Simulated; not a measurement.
A set of 12 reactions (redistribution), with CCSD(T)/CBS values in kJ/mol:

```
                                                                                                 reaction     ΔE
                                                        `N[Si](F)(F)F` + `CNBS` → `CN[Si](N)(F)F` + `FBS`   70.9
                          `N[Si]1(Cl)CO1` + `[F][Ga]([Cl])[Br]` → `F[Si]1(Cl)CO1` + `[NH2][Ga]([Cl])[Br]`  -37.5
                                      `N[SiH](S)[GaH2]` + `C[SiH2]C#N` → `N#C[SiH2][GaH2]` + `C[SiH](N)S`    0.1
                                          `C[SiH](Cl)N[SiH2]Cl` + `BBBr` → `Cl[SiH2]BBr` + `BN[SiH](C)Cl`  -54.6
                                  `C[Si](C)(N)F` + `C#C[SiH2][GaH2]` → `C[Si](C)(F)[GaH2]` + `C#C[SiH2]N`   37.7
                                          `[ZnH][O][GeH3]` + `BCC1CO1` → `[ZnH][CH2]C1CO1` + `B[O][GeH3]`  -69.9
`C[SiH](Cl)[NH][AlH2]` + `[CH3][Zr]([OH])([OH])[OH]` → `C[SiH](C)[NH][AlH2]` + `[OH][Zr]([OH])([OH])[Cl]`  -94.7
                                          `FB1CO1` + `[CH3][Y]([F])[Cl]` → `ClB1CO1` + `[CH3][Y]([F])[F]`   45.7
                                        `[NH2][Cd][F]` + `C[S][Cd][OH]` → `C[S][Cd][F]` + `[NH2][Cd][OH]`    0.2
                              `OB[Si](F)([SiH3])Cl` + `[SiH3]CCBr` → `OBCCBr` + `F[Si]([SiH3])([SiH3])Cl`  -32.9
                                `C#C[SiH2][AlH][Cl]` + `S[SiH]1CO1` → `[Cl][AlH][SiH]1CO1` + `C#C[SiH2]S`    9.2
                    `[CH3][Ga]([NH2])[SH]` + `C[CH](N)[SbH2]` → `[NH2][Ga]([NH2])[SH]` + `C[CH](C)[SbH2]`  -71.0
```

Program: an electronic-structure code. Geometries: PBE0-D4/def2-TZVP. ΔE: electronic, gas phase. CCSD(T)/CBS is the MP2 limit (def2-TZVPP, def2-QZVPP) plus CCSD(T) − MP2 in def2-TZVPP, frozen cores. This one scheme is used for every species. DFT in def2-TZVPP. B3LYP here is the variant with VWN-RPA as its local correlation; programs differ in this. Elements past krypton have def2 core potentials. For Br, Cd, Ga, Ge, Sb, Y, Zr outer-core shells are correlated without core-valence functions, which leaves a few kJ/mol of doubt a bond. Scalar relativity is left out up to krypton. One conformer a species, not always the lowest. Close contacts that the SMILES don't draw, and that count in the energies: Ga···S 2.70 Å in `N[SiH](S)[GaH2]`.

Task: Give the mean, mean absolute and largest difference (level minus CCSD(T)/CBS, kJ/mol) for: r2SCAN-D4, B3LYP-D4, ωB97X-V, ωB97M-V, r2SCAN, B3LYP, SCS-MP2/def2-TZVPP, CCSD/def2-TZVPP, CCSD(T)/def2-TZVPP, HF/def2-QZVPP, MP2/def2-QZVPP, SCS-MP2/def2-QZVPP, MP2/CBS(def2), CCSD/CBS(def2). (An estimate is asked.)

Result: The calculation gave: 
| level | mean | mean absolute | largest |
| --- | --- | --- | --- |
| r2SCAN-D4 | 1.0 | 3.5 | 8.8 |
| B3LYP-D4 | -0.1 | 3.3 | 8.8 |
| ωB97X-V | -0.2 | 3.1 | 9.2 |
| ωB97M-V | 0.1 | 2.9 | 7.7 |
| r2SCAN | 1.0 | 3.3 | 9.1 |
| B3LYP | 0.4 | 3.4 | 10.6 |
| SCS-MP2/def2-TZVPP | -0.3 | 2.2 | 4.8 |
| CCSD/def2-TZVPP | 0.0 | 2.6 | -7.2 |
| CCSD(T)/def2-TZVPP | -0.4 | 2.2 | -5.5 |
| HF/def2-QZVPP | 2.1 | 9.9 | 27.6 |
| MP2/def2-QZVPP | -0.1 | 1.7 | -4.3 |
| SCS-MP2/def2-QZVPP | 0.1 | 2.4 | -4.7 |
| MP2/CBS(def2) | 0.0 | 1.7 | -4.2 |
| CCSD/CBS(def2) | 0.4 | 1.6 | -5.2 |

The largest T1 diagnostic in the set is 0.016, for `[CH3][Zr]([OH])([OH])[OH]` (customary mark 0.02).

CCSD(T)/CBS is a level of theory with its own doubt, and the functionals carry their triple-zeta basis error, so these figures describe this set and don't rank the functionals.

Wall-clock times of runs on species here (4 to 15 atoms): PBE0-D4/def2-TZVPP single point (48 runs), 0.65 to 7 s each on 2 to 4 threads, plus one NVIDIA H100 GPU for 3 of the runs; r2SCAN-D4/def2-TZVPP single point (48 runs), 1.1 to 9.5 s each on 2 to 4 threads, plus one NVIDIA H100 GPU for 3 of the runs; B97M-V/def2-TZVPP single point (36 runs), 1.7 to 16 s each on 2 to 4 threads, plus one NVIDIA H100 GPU for one of the runs; MP2/def2-QZVPP single point (43 runs), 3.5 to 48 s each on 2 to 4 threads, plus one NVIDIA H100 GPU for 4 of the runs; CCSD(T)/def2-QZVPP single point (3 runs), 6.5 s to 3.1 min each on 2 threads, plus one NVIDIA H100 GPU for 2 of the runs; PBE0-D4/def2-TZVP vibrational analysis (36 runs), 15 s to 3.6 min each on 2 to 4 threads, plus one NVIDIA H100 GPU for 3 of the runs. They ran on various AMD EPYC, Arm Neoverse and Intel Xeon processors (where recorded). Some hosts and some GPUs were shared with other jobs. The program was a development build.
